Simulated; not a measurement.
Results of a calculation; reference values are marked as such.
Species: neutral hafnium. Configuration: [Xe] 4f14 5d2 6s2.

Code: a radial shooting solver on a logarithmic mesh with Libxc functionals. Model: scalar-relativistic Kohn-Sham, revPBE, spin-polarised, spherical densities, finite nucleus; open shells are filled with parallel spins first (spin-orbit coupling, left out, can overturn this in heavy ions); Fermi nuclear charge, rms radius 5.347 fm.

Energy parts (hartree):
total: -15076.5190
kinetic: 16513.7514
electron-nucleus: -37188.9018
Hartree: 5906.5463
exchange-correlation: -307.9149

Orbitals (lengths in bohr, moments of r in powers of bohr; <r^-3> diverges for s and p1/2; r(max) is where P^2 peaks; r(90%) holds 90 % of the orbital's charge):
orbital  occ.  eigenvalue (hartree)  r(90%)   r(max)  <r^-3>       <r^4>
1s down     1             -2398.513  0.0345  0.01190       -   6.623e-07
1s up       1             -2398.513  0.0345  0.01190       -   6.623e-07
2s up       1             -410.2129   0.125  0.06807       -   0.0001007
2s down     1             -410.2109   0.125  0.06807       -   0.0001007
2p up       3             -360.2482   0.117  0.05567   17780  0.00007816
2p down     3             -360.2467   0.117  0.05567   17780  0.00007816
3s up       1             -93.46567   0.306   0.1921       -    0.003731
3s down     1             -93.46559   0.306   0.1921       -    0.003731
3p up       3             -78.53279   0.312   0.1898    3922    0.003986
3p down     3             -78.53263   0.312   0.1898    3922    0.003986
3d up       5             -60.84559   0.293   0.1546   510.0    0.003093
3d down     5             -60.84463   0.293   0.1546   510.0    0.003093
4s up       1             -18.82617   0.672   0.4374       -     0.08908
4s down     1             -18.82518   0.672   0.4374       -     0.08908
4p up       3             -13.92624   0.724   0.4582   899.1      0.1187
4p down     3             -13.92541   0.724   0.4582   899.0      0.1187
4d up       5              -7.58961   0.804   0.4710   99.14      0.1798
4d down     5              -7.58849   0.804   0.4710   99.15      0.1795
5s up       1              -2.46560    1.64    1.017       -       3.160
5s down     1              -2.44394    1.63    1.015       -       3.101
5p up       3              -1.31630    1.98    1.162   117.3       6.704
5p down     3              -1.28444    1.97    1.157   119.5       6.536
4f up       7              -0.61420    1.15   0.4548   15.50       1.006
4f down     7              -0.60901    1.14   0.4546   15.58      0.9528
6s up       1              -0.19842    5.03    2.881       -       279.0
6s down     1              -0.16563    5.31    2.966       -       345.5
5d up       2              -0.11285    4.07    1.695   4.268       131.7
5d down     0              -0.07120    4.47    1.682   4.061       207.1

The highest occupied level is 5d up at -3.071 eV. Spin moment in Bohr magnetons: 2. For comparison, the ionisation energy in NIST's Atomic Spectra Database is 6.825 eV (measured). In exact Kohn-Sham theory the highest level is minus the ionisation energy, but local and semilocal functionals leave it too shallow, through self-interaction and a potential that decays too fast; potentials with the right tail come closer. The electron density at the nucleus is 1.283e+06 e/bohr^3 (large components only). The spin density at the nucleus is 0.175 e/bohr^3 (1s 0.022, 2s -0.359, 3s 0.143, 4s 0.390, 5s -7.054, 6s 7.034). Summed over all electrons, <r^2> = 72.74 bohr^2, which gives a Langevin (diamagnetic) susceptibility term of -57.6 x 10^-6 cm^3/mol.

Time and hardware: the calculation behind this took 0.35 s on one thread (processor not recorded).
